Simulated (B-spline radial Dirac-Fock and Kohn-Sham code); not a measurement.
# Binding energies of Ds¹³⁺

System: the Ds¹³⁺ ion, [Rn] 5f11 (tabulated as the ground configuration, which this calculation does not bear out); nuclear rms radius 6.0522 fm (A = 282).

Input of the calculation (task.json; shells as n, l, electrons):

```json
{"items": [{
  "Z": 110,
  "q": 13,
  "cfg": [[1, 0, 2], [2, 0, 2], [2, 1, 6], [3, 0, 2], [3, 1, 6], [3, 2, 10], [4, 0, 2], [4, 1, 6], [4, 2, 10], [4, 3, 14], [5, 0, 2], [5, 1, 6], [5, 2, 10], [5, 3, 11], [6, 0, 2], [6, 1, 6]],
  "A": 282,
  "rrms": 6.0522,
  "do": ["binding"]
}]}
```

Command: `python xray_run.py task.json out`

The computed values come from a radial B-spline solver: relaxed Dirac-Fock hole states (ΔSCF) with Breit and QED corrections and a finite nucleus. Correlation energy is missing from these numbers. Energies are counted from the vacuum level. Subshells whose hole state is unreliable or did not converge are left out.

All terms are in eV, carry their sign (relaxation lowers the binding energy) and add up to the binding energy; ⟨r⟩ is the mean radius of the orbital in the initial state.

| subshell | −ε (Koopmans) | relaxation | Breit | QED | binding energy | ⟨r⟩ (bohr) |
| --- | --- | --- | --- | --- | --- | --- |
| K (1s) | 183474.3 | -121.85 | -920.25 | -494.42 | 181937.8 | 0.010 |
| L1 (2s) | 37365.1 | -69.84 | -127.56 | -93.13 | 37074.5 | 0.042 |
| L2 (2p1/2) | 36308.1 | -77.72 | -212.96 | -18.01 | 35999.4 | 0.033 |
| L3 (2p3/2) | 26517.9 | -66.16 | -93.22 | -13.83 | 26344.7 | 0.046 |
| M1 (3s) | 10239.8 | -38.59 | -27.46 | -21.05 | 10152.7 | 0.110 |
| M2 (3p1/2) | 9738.9 | -40.87 | -45.66 | -4.62 | 9647.7 | 0.102 |
| M3 (3p3/2) | 7364.9 | -34.67 | -18.76 | -4.09 | 7307.4 | 0.125 |
| M4 (3d3/2) | 6595.6 | -39.17 | -18.36 | 1.21 | 6539.3 | 0.107 |
| M5 (3d5/2) | 6182.8 | -37.38 | -12.26 | 0.30 | 6133.5 | 0.113 |
| N1 (4s) | 3117.0 | -17.49 | -7.12 | -5.93 | 3086.5 | 0.237 |
| N2 (4p1/2) | 2874.5 | -17.95 | -11.90 | -1.14 | 2843.5 | 0.233 |
| N3 (4p3/2) | 2196.5 | -14.77 | -4.13 | -1.07 | 2176.5 | 0.274 |
| N4 (4d3/2) | 1820.3 | -15.47 | -3.62 | 0.39 | 1801.6 | 0.266 |
| N5 (4d5/2) | 1708.0 | -14.65 | -2.04 | 0.15 | 1691.5 | 0.277 |
| O1 (5s) | 985.5 | -6.15 | -1.90 | -1.69 | 975.8 | 0.472 |
| O2 (5p1/2) | 876.3 | -5.99 | -3.13 | -0.28 | 866.9 | 0.480 |
| O3 (5p3/2) | 684.8 | -4.40 | -0.90 | -0.26 | 679.3 | 0.560 |
| O4 (5d3/2) | 522.2 | -3.99 | -0.66 | 0.13 | 517.7 | 0.593 |
| O5 (5d5/2) | 493.7 | -3.63 | -0.28 | 0.07 | 489.9 | 0.617 |
| O6,7 (5f) | 298.4 | -2.73 | 0.15 | 0.10 | 296.0 | 0.712 |
| P1 (6s) | 353.0 | -0.99 | -0.51 | -0.47 | 351.1 | 0.932 |
| P2 (6p1/2) | 308.2 | -0.94 | -0.79 | -0.07 | 306.4 | 0.975 |
| P3 (6p3/2) | 257.9 | -0.55 | -0.21 | -0.06 | 257.1 | 1.131 |

For the deepest level, K (1s), the Breit terms make up -0.506 % of the binding energy, QED -0.272 % and orbital relaxation -0.067 %.

Spin-orbit splittings: 2p 9654.7 eV, 3p 2340.3 eV, 3d 405.8 eV, 4p 667.0 eV, 4d 110.1 eV, 5p 187.6 eV, 5d 27.81 eV.

Going to the tabulated ground configuration of the next ion removes an electron from O6,7 (5f), computed at 296.0 eV. NIST lists 288 ± 3 eV as the ionisation energy of this species (theoretical), -7.96 eV from the computed value. Where a p, d or f shell is open in either ion the computed value averages over both j values and all terms, while the table refers to the lowest levels; that difference holds spin-orbit splitting (largest in heavy or highly charged ions), term energies where several electrons share open shells, and correlation, and it can reach 10 % or more.
